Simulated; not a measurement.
# Energy profile

The step: CH₄AlClO ([CH3][Al]([OH])[Cl]) → AlClO + CH₄; bonds formed: C2–H4; bonds broken: Al1–C2, O3–H4 (atoms numbered as in the saddle structure below).

Al1  (-0.823, 0.969, -0.185)
C2  (0.573, -0.646, 0.154)
O3  (-1.361, 0.252, -1.535)
H4  (-0.267, -0.510, -0.810)
Cl5  (-0.697, 2.415, 1.294)
H6  (0.218, -0.874, 1.163)
H7  (1.461, -0.010, 0.200)
H8  (0.895, -1.596, -0.281)
(Å)

Electronic energies by CCSD(T) at an estimated basis limit (MP2 extrapolated from triple and quadruple zeta, plus CCSD(T) − MP2 in triple zeta), on PBE0-D4/def2-TZVP structures; CH4AlClO, closed shell; no counterpoise correction. Program: an electronic-structure code. Basis: def2-TZVPP and def2-QZVPP. Cores are frozen in the correlated methods. Extrapolation: Hartree–Fock as exp(−7.88 √X), correlation as X^−2.97.

Problem. Give the profile in kcal/mol, counted from the start structure. (To be estimated.)

Solution. By the calculation:
```tsv
point	kcal/mol
start structure	0.00
saddle	70.46
end structure	58.21
separated: AlClO (linked as [O][Al][Cl]; Al1, O3, Cl5; singlet) + CH4 (C2, H4, H6, H7, H8; singlet)	60.25
```

No T1 diagnostic of these runs exceeds 0.024.

For scale, one of the runs: CCSD(T)/def2-TZVPP, 202 basis functions, launched by `dft run in.yaml --threads 4 --pin off --events-out ev --progress --plain --max-ram 9574MiB`. The run took 48 s on 4 CPU threads of an Arm Neoverse V1 (shared host), with 2.4 GiB of host memory at its peak.
